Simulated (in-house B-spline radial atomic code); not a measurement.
# Solving the quasi-particle equation for 5f of the bohrium ion Bh⁷⁺

Configuration [Rn] 5f14, start LDA VWN5. Computed with a B-spline radial code for spherical atoms: all electrons, scalar-relativistic (spin-free one-electron X2C), finite nucleus, each spin shell either full or empty, empty states to l = 9 with an (l + 1/2)⁻⁴ tail; G0W0 by contour deformation at full frequency.

Without the two-electron picture change, the correlation of inner shells comes somewhat too large for so heavy an element.

At the mean-field level ε = -122.491 eV the matrix elements are Σx = -72.341 eV, v_xc = -59.382 eV and Σc(ε) = 0.672 eV, and the slope of the correlation self-energy is dΣc/dω = -0.0426. The quasi-particle energy solves E = ε + Σx − v_xc + Σc(E).

Question: What does the linearised equation give?

Answer: Z = 1/(1 − dΣc/dω) = 1/1.0426 = 0.9591. The first-order shift is Σx − v_xc + Σc(ε) = -72.341 − (-59.382) + (0.672) = -12.287 eV, so E ≈ ε + Z × shift = -122.491 + 0.9591 × (-12.287) = -134.275 eV.

Question: How does that compare with the full solution and with static screening?

Answer: Solving the equation at full frequency dependence gives E = -134.242 eV, where Σc = 1.208 eV and the weight is 0.953; the linearised value is off by 33 meV. Leaving Z out would give -134.778 eV. Static COHSEX puts -4.123 eV in place of Σc and gives -139.573 eV, 5.33 eV deeper.

Time and hardware: the run behind this took 6 s (wall time) on one thread of Arm Neoverse V1. The host was shared with other jobs.
